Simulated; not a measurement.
`CC(C)OB(F)S` + NH₃ → `CC(C)OB(N)F` + H₂S  (ligand exchange at a B–S bond)

Gas-phase electronic energies from the program, PBE0-D4/def2-TZVP geometries. CCSD(T)/CBS is the MP2 limit (def2-TZVPP, def2-QZVPP) plus CCSD(T) − MP2 in def2-TZVPP, frozen cores. This one scheme is used for every species. DFT in def2-TZVPP. One conformer a species, not always the lowest.

`CC(C)OB(F)S`:

Cartesian coordinates in Å:
```
C -0.138 -0.130 1.811
C 0.359 0.187 0.421
C 1.448 -0.754 -0.046
O -0.766 0.082 -0.467
B -0.882 0.848 -1.564
F 0.035 1.766 -1.877
S -2.296 0.687 -2.689
H -0.933 0.558 2.104
H 0.677 -0.043 2.533
H -0.530 -1.149 1.852
H 0.730 1.217 0.389
H 1.785 -0.493 -1.051
H 2.308 -0.701 0.625
H 1.080 -1.783 -0.058
H -2.879 -0.294 -1.983
```

NH₃:

Z-matrix (Å, degrees):
```
N
H 1 1.013
H 1 1.013 2 107.1
H 1 1.013 2 107.1 3 -114.5
```

`CC(C)OB(N)F`:

Cartesian coordinates in Å:
```
C 0.382 -1.444 0.922
C -0.419 -0.649 -0.088
C -1.907 -0.709 0.175
O -0.032 0.723 -0.037
B 1.030 1.194 -0.739
N 1.412 2.539 -0.642
F 1.733 0.378 -1.547
H 0.214 -1.053 1.929
H 0.086 -2.495 0.905
H 1.450 -1.388 0.700
H -0.213 -1.037 -1.092
H -2.452 -0.119 -0.563
H -2.262 -1.740 0.125
H -2.132 -0.312 1.167
H 0.924 3.192 -0.058
H 2.185 2.917 -1.156
```

H₂S:

```xyz
3

S     0.537   -0.181    0.251
H    -0.191   -0.606   -0.793
H    -0.346    0.786    0.541
```

(1) Is it downhill or uphill in electronic energy at CCSD(T)/CBS, and by how much? (An estimate is asked.)

(2) What do these levels give: r2SCAN-D4, HF/def2-TZVPP, HF/def2-QZVPP, SCS-MP2/def2-QZVPP, HF/CBS(def2), MP2/CBS(def2)? (An estimate is asked.)

Largest T1 diagnostic among the species: 0.012.

## Answers

(1) Computed: Downhill: ΔE = -38.5 kJ/mol.

(2) The calculation gave: r2SCAN-D4 -37.3, HF/def2-TZVPP -54.1, HF/def2-QZVPP -54.4, SCS-MP2/def2-QZVPP -39.4, HF/CBS(def2) -54.5, MP2/CBS(def2) -35.6 kJ/mol.

In def2-TZVPP, CCSD(T) changes the Hartree–Fock value by +14.4 kJ/mol (the triples alone add +3.8 kJ/mol) and MP2 changes it by +17.4 kJ/mol. From PBE to PBE0 (25 % exact exchange), in def2-TZVPP and without D4, ΔE moves by −4.8 kJ/mol.

Wall times of runs on species here (3 to 16 atoms): PBE0-D4/def2-TZVPP single point (4 runs), 0.25 to 2.3 s each on 2 threads, plus one NVIDIA H100 GPU for 2 of the runs; CCSD(T)/def2-TZVPP single point (4 runs), 0.3 to 14 s each on 2 threads, plus one NVIDIA H100 GPU for 2 of the runs; PBE0-D4/def2-TZVP vibrational analysis (3 runs), 2.9 s to 1.9 min each on 2 threads, plus one NVIDIA H100 GPU for one of the runs; PBE0-D4/def2-TZVP relaxation (4 runs), 0.6 to 29 s each on 2 threads, plus one NVIDIA H100 GPU for 2 of the runs. The processor was AMD EPYC 7R13 (where recorded). Some hosts and some GPUs were shared, and the program was a development build.
